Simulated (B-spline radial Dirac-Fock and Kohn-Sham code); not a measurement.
## Cf³⁺ 4d3/2: cross section and angular parameters

System: Cf³⁺, 1s2 2s2 2p6 3s2 3p6 3d10 4s2 4p6 4d10 4f14 5s2 5p6 5d10 5f9 6s2 6p6; threshold 1019.1 eV (orbital energy of the model). Calculated with a radial B-spline solver, using Dirac-Hartree-Slater photoionisation with a Latter tail; cross sections with all multipoles, angular parameters from the dipole term and its interference with E2.

The run's input, task.json:

```json
{"items": [{
  "Z": 98,
  "q": 3,
  "cfg": [[1, 0, 2], [2, 0, 2], [2, 1, 6], [3, 0, 2], [3, 1, 6], [3, 2, 10], [4, 0, 2], [4, 1, 6], [4, 2, 10], [4, 3, 14], [5, 0, 2], [5, 1, 6], [5, 2, 10], [5, 3, 9], [6, 0, 2], [6, 1, 6]],
  "A": 251,
  "rrms": 5.8435,
  "do": "xps",
  "hv": [54.3, 76.7, 136.0, 150, 277.0, 321.0, 330.0, 450.0, 529.0, 557.0, 1000, 1060.0, 1253.6, 1486.9, 1950.0, 2000, 2980.0, 3780.0, 3800.0, 4000, 4230.0, 5160.0, 5190.0, 5414.7, 8047.8, 8700.0, 9400.0, 9720.0, 10600.0, 13200.0]
}]}
```

Launch: `python xray2_run.py task.json out`

```tsv
hν (eV)	σ (kb)	β	γ	δ
1060	203	-0.003	-0.014	-0.075
1253.6	189	-0.170	-0.072	0.227
1486.9	166	0.225	0.150	0.144
1950	120	0.696	0.150	0.037
2000	?	?	?	?
2980	59.3	1.117	-0.056	0.012
3780	36.8	1.255	-0.060	0.027
3800	36.4	1.258	-0.059	0.027
4000	32.6	1.281	-0.045	0.031
4230	28.9	1.303	-0.023	0.035
5160	18.3	1.366	0.100	0.052
5190	18.0	1.367	0.105	0.053
5414.7	16.3	1.377	0.140	0.056
8047.8	5.97	1.427	0.604	0.092
8700	4.83	1.428	0.720	0.099
9400	3.90	1.426	0.842	0.107
9720	3.56	1.425	0.896	0.110
10600	2.78	1.419	1.041	0.119
13200	1.47	1.393	1.434	0.144
```

Problem. Give the values at 2000 eV.

Solution. σ = 116 kb, β = 0.730, γ = 0.137, δ = 0.031.
